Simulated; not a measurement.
Species: Np XVII. Configuration: [Xe] 4f14 5d9.

All-electron calculation, Dirac Kohn-Sham, PBE, spin-unpolarised, spherical densities, finite nucleus; open shells fill j = l - 1/2 first; Fermi nuclear charge, rms radius 5.7436 fm. Program: a radial shooting solver on a logarithmic mesh with Libxc functionals.

Energy parts (eV):
part                       energy
total                  -783313.06
kinetic                 963804.86
electron-nucleus      -2002779.64
Hartree                 268650.25
exchange-correlation    -12988.54

Orbitals (lengths in bohr, moments of r in powers of bohr; <r^-3> diverges for s and p1/2):
| orbital | occ. | eigenvalue (eV) | <1/r> | <r^4> | <r^2> | <r^-3> |
|---|---|---|---|---|---|---|
| 1s1/2 | 2 | -119030.6 | 124.8 | 1.853e-07 | 0.0002542 | - |
| 2s1/2 | 2 | -22562.83 | 31.65 | 0.00002500 | 0.003737 | - |
| 2p1/2 | 2 | -21799.04 | 31.64 | 0.00001422 | 0.002565 | - |
| 2p3/2 | 4 | -17760.18 | 23.08 | 0.00002734 | 0.003729 | 36750 |
| 3s1/2 | 2 | -5934.847 | 11.51 | 0.0008878 | 0.02417 | - |
| 3p1/2 | 2 | -5582.033 | 11.42 | 0.0007501 | 0.02166 | - |
| 3p3/2 | 4 | -4648.539 | 9.160 | 0.001207 | 0.02777 | 9163 |
| 3d3/2 | 4 | -4083.144 | 9.064 | 0.0007617 | 0.02080 | 1632 |
| 3d5/2 | 6 | -3894.792 | 8.612 | 0.0008724 | 0.02242 | 1248 |
| 4s1/2 | 2 | -1736.416 | 4.941 | 0.01784 | 0.1116 | - |
| 4p1/2 | 2 | -1575.815 | 4.834 | 0.01808 | 0.1110 | - |
| 4p3/2 | 4 | -1330.367 | 4.057 | 0.02776 | 0.1381 | 2440 |
| 4d3/2 | 4 | -1072.876 | 3.880 | 0.02884 | 0.1369 | 409.2 |
| 4d5/2 | 6 | -1027.763 | 3.721 | 0.03244 | 0.1454 | 304.5 |
| 4f5/2 | 6 | -689.4722 | 3.463 | 0.03333 | 0.1374 | 75.93 |
| 4f7/2 | 8 | -677.5421 | 3.404 | 0.03524 | 0.1415 | 70.98 |
| 5s1/2 | 2 | -602.8519 | 2.233 | 0.2976 | 0.4636 | - |
| 5p1/2 | 2 | -538.7729 | 2.131 | 0.3461 | 0.4968 | - |
| 5p3/2 | 4 | -476.7556 | 1.856 | 0.5102 | 0.6050 | 622.5 |
| 5d3/2 | 4 | -379.8251 | 1.674 | 0.7313 | 0.7148 | 92.33 |
| 5d5/2 | 5 | -369.7407 | 1.621 | 0.8071 | 0.7519 | 68.78 |

The highest occupied level is 5d5/2 at -369.74 eV. The electron density at the nucleus is 6.752e+06 e/bohr^3. The density falls to 0.001 e/bohr^3 at r = 1.92 bohr. Summed over all electrons, <r^2> = 15.78 bohr^2, which gives a Langevin (diamagnetic) susceptibility term of -12.5 x 10^-6 cm^3/mol. For comparison, the ionisation energy in NIST's Atomic Spectra Database is 382 eV (theoretical). In exact Kohn-Sham theory the highest level is minus the ionisation energy; the functional's error, spin-orbit coupling or QED terms that a run lacks, the filling of open shells and the uncertainty of a tabulated value can all part the two.

Beside tabulated values, note that spin-unpolarised runs miss the spin-polarisation part of the exchange energy of open shells.

The calculation behind this took 0.16 s of wall time on one thread (processor not recorded).
